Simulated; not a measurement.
One change: `FC(F)(F)C1=CC(C(F)(F)F)=[O+][In-]([F])([F])[O]1` becomes `[F][Zn-]1[O]C(C(F)(F)F)=CC(C(F)(F)F)=[O+]1`.

PBE0-D4/def2-TZVP geometries, multiplicity 1.

Elements past krypton have def2 core potentials. Scalar relativity is left out up to krypton.

```json
{"property": "HOMO energy (ωB97M-V/def2-TZVPP) / eV", "`FC(F)(F)C1=CC(C(F)(F)F)=[O+][In-]([F])([F])[O]1`": "-11.06"}
{"property": "HOMO–LUMO gap (B3LYP/def2-TZVPP) / eV", "`FC(F)(F)C1=CC(C(F)(F)F)=[O+][In-]([F])([F])[O]1`": "4.82"}
{"property": "HOMO–LUMO gap (ωB97M-V/def2-TZVPP) / eV", "`FC(F)(F)C1=CC(C(F)(F)F)=[O+][In-]([F])([F])[O]1`": "9.44"}
{"property": "LUMO energy (B3LYP/def2-TZVPP) / eV", "`FC(F)(F)C1=CC(C(F)(F)F)=[O+][In-]([F])([F])[O]1`": "-3.94"}
{"property": "HOMO energy (PBE0/def2-TZVPP) / eV", "`FC(F)(F)C1=CC(C(F)(F)F)=[O+][In-]([F])([F])[O]1`": "-8.96"}
{"property": "size of the dipole moment (B3LYP/def2-TZVPP) / D", "`FC(F)(F)C1=CC(C(F)(F)F)=[O+][In-]([F])([F])[O]1`": "2.97"}
```

Q: What does the change do to each property? (An estimate is asked.)

A: the program gave:
```csv
property,`[F][Zn-]1[O]C(C(F)(F)F)=CC(C(F)(F)F)=[O+]1`,shift
HOMO energy (ωB97M-V/def2-TZVPP) / eV,-10.81,0.25
HOMO–LUMO gap (B3LYP/def2-TZVPP) / eV,4.87,0.05
HOMO–LUMO gap (ωB97M-V/def2-TZVPP) / eV,9.50,0.06
LUMO energy (B3LYP/def2-TZVPP) / eV,-3.65,0.29
HOMO energy (PBE0/def2-TZVPP) / eV,-8.71,0.25
size of the dipole moment (B3LYP/def2-TZVPP) / D,3.13,0.16
```

With PBE0 the HOMO rises by 0.25 eV and the LUMO rises by 0.30 eV, so the gap widens by about 0.05 eV. PBE moves the HOMO by 0.32 eV and ωB97M-V by 0.25 eV. Dipoles are sizes alone; their direction can turn.

B3LYP here is the variant with VWN-RPA as its local correlation; programs differ in this.

Wall-clock times of runs on species here (16 to 17 atoms): PBE0-D4/def2-TZVPP single point (2 runs), 3 to 3.6 s each; B97M-V/def2-TZVPP single point (2 runs), 4.5 to 4.9 s each; wB97M-V/def2-TZVPP single point (2 runs), 5.5 to 8.5 s each; PBE0-D4/def2-TZVP relaxation (2 runs), 37 to 77 s each; PBE0-D4/def2-TZVP vibrational analysis, 2.5 min. They ran on one NVIDIA H100 GPU, with 11 threads of AMD EPYC 7R13 (where recorded). Some hosts were shared with other jobs. The program was a development build.
